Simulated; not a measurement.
Reactions of C9H20, SMILES `CC(C)C(C)C(C)(C)C`.

Computed with an electronic-structure code on PBE0-D4/def2-TZVP structures; ΔE is electronic, products minus reactants. CBS: MP2 limit from def2 TZ/QZ plus the TZ coupled-cluster correction, frozen cores. This one scheme is used for every species. Triplets are unrestricted, without spin–orbit coupling. Each species was taken in one conformer, which may not be the lowest.

Problem. Order these by ΔE at CCSD(T)/CBS, lowest first. (Estimate.)
A. `CC(C)C(C)C(C)(C)C` → `CC(C)(C)CC(C)(C)C`
B. `CC(C)C(C)C(C)(C)C` → `CC(C)C(C)C(C)C` + `[CH2]` (triplet)
C. `CC(C)C(C)C(C)(C)C` + `CC(C)(C)O` → `CC(C)(C)OC(C)(C)C` + `CCC(C)C`
D. `CC(C)C(C)C(C)(C)C` + H₂ → `CC(C)C(C)C(C)C` + CH₄
E. `CC(C)C(C)C(C)(C)C` + H₂O → `CC(C)C(C)O` + `CC(C)C`
F. `CC(C)C(C)C(C)(C)C` + `FC1=CCC1` → `CC1=C(F)CC1` + `CC(C)C(C)C(C)C`
G. `CC(C)C(C)C(C)(C)C` + `[SiH3][O][AlH][SiH3]` → `C[SiH2][AlH][O][SiH3]` + `CC(C)CC(C)(C)C`

Solution. D (-0.65 eV), G (-0.42 eV), F (-0.14 eV), A (-0.03 eV), E (+0.27 eV), C (+0.36 eV), B (+4.56 eV).

Largest T1 diagnostic: 0.013, for `[SiH3][O][AlH][SiH3]`.

Wall times of runs on species here: PBE0-D4/def2-TZVP relaxation (17 runs), 0.15 s to 2.2 min each. They ran on 2 to 6 threads of various AMD EPYC, Arm Neoverse and Intel Xeon processors (where recorded), plus one NVIDIA H100 GPU for 7 of the runs. Some shared hosts and GPUs; development build.
